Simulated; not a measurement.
`[CH3][Ta]([CH3])(=[O])[F]` + H–F → `[CH3][Ta](=[O])([F])[F]` + CH₄ at 400 K and 1 bar (ligand exchange at a Ta–C bond).

Program: an electronic-structure code. Geometries: PBE0-D4/def2-TZVP. ΔE: electronic, gas phase. CBS: MP2 limit from def2 TZ/QZ plus the TZ coupled-cluster correction, frozen cores. This one scheme is used for every species. Elements past krypton have def2 core potentials. For Ta outer-core shells are correlated without core-valence functions, which leaves a few kJ/mol of doubt a bond.

```tsv
species	CCSD(T)/CBS energy (Eh)	H − E (kJ/mol)	S (J/(mol·K))
`[CH3][Ta]([CH3])(=[O])[F]`	-311.70534	234.5	430.2
H–F	-100.39570	36.5	182.2
`[CH3][Ta](=[O])([F])[F]`	-371.71058	143.7	392.4
CH₄	-40.46206	131.3	197.2
```

H − E and S are ideal-gas, rigid-rotor, harmonic terms from PBE0-D4/def2-TZVP. 1 Eh = 2625.50 kJ/mol, R = 8.31446 J/(mol·K).

Question: By hand: ΔE, ΔH, ΔS and ΔG.

Answer: ΔE = (-371.71058) + (-40.46206) − (-311.70534) − (-100.39570) = -0.07160 Eh = -188.0 kJ/mol. Δ(H − E) = 143.7 + 131.3 − 234.5 − 36.5 = 4.0, so ΔH = -184.0 kJ/mol. ΔS = 392.4 + 197.2 − 430.2 − 182.2 = -22.8 J/(mol·K). ΔG = -184.0 − 400 × (-22.8)/1000 = -174.9 kJ/mol.

Question: By hand: the equilibrium constant, and the temperature at which ΔG would vanish if ΔH and ΔS stayed fixed.

Answer: log₁₀ K = −ΔG/(RT ln 10) = 22.8. ΔG = 0 at ΔH/ΔS = 8070 K, far beyond where these terms or the molecules hold.

ΔH outweighs TΔS. A doubt of 5 kJ/mol in ΔE shifts log₁₀ K by 0.7 here. Modes under 60 cm⁻¹, often nearly free rotors, make the harmonic entropy too high. These are equilibria of isolated gas molecules and say nothing of rates. Largest T1 diagnostic: 0.020 (customary marks: 0.02 for closed shells, 0.045 for open ones).

Wall-clock times of runs on species here (2 to 11 atoms): PBE0-D4/def2-TZVP relaxation (4 runs), 0.76 to 19 s each on 2 to 4 threads, plus one NVIDIA H100 GPU for one of the runs; PBE0-D4/def2-TZVP vibrational analysis (4 runs), 1.2 s to 2.1 min each on 2 to 4 threads, plus one NVIDIA H100 GPU for one of the runs. They ran on AMD EPYC 7R13 or Arm Neoverse V2 (where recorded). Some hosts and some GPUs were shared with other jobs. The program was a development build.
